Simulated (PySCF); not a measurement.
PySCF was given this input:
```python
from pyscf import gto, scf, dft

mol = gto.M(
    atom='''
F    -1.775455    0.254275   -0.091052
C    -1.017013   -0.812972    0.172490
C     0.305101   -0.781520    0.188550
Cl    1.234005    0.626243   -0.124886
H    -1.602570   -1.698779    0.369695
H     0.875049   -1.668879    0.406596
''',
    basis='def2-sv(p)',
    charge=0,
    spin=0,
    verbose=4,
    max_memory=1800,
)

mf = dft.RKS(mol)
mf.xc = 'b3lyp'
mf = mf.density_fit(auxbasis='def2-universal-jkfit')
mf.kernel()
```

Problem. What is the computed number of basis functions (DF-B3LYP/def2-SV(P) run with PySCF)?

Solution. 64

Problem. What dipole moment does DF-B3LYP/def2-SV(P) give?

Solution. 1.99 D

Problem. What HOMO-LUMO gap does DF-B3LYP/def2-SV(P) give?

Solution. 7.03 eV

Problem. Give the total energy at the level DF-B3LYP/def2-SV(P).

Solution. -637.147018 Ha

Problem. What is the computed nuclear repulsion energy (DF-B3LYP/def2-SV(P))?

Solution. 145.3714 Eh
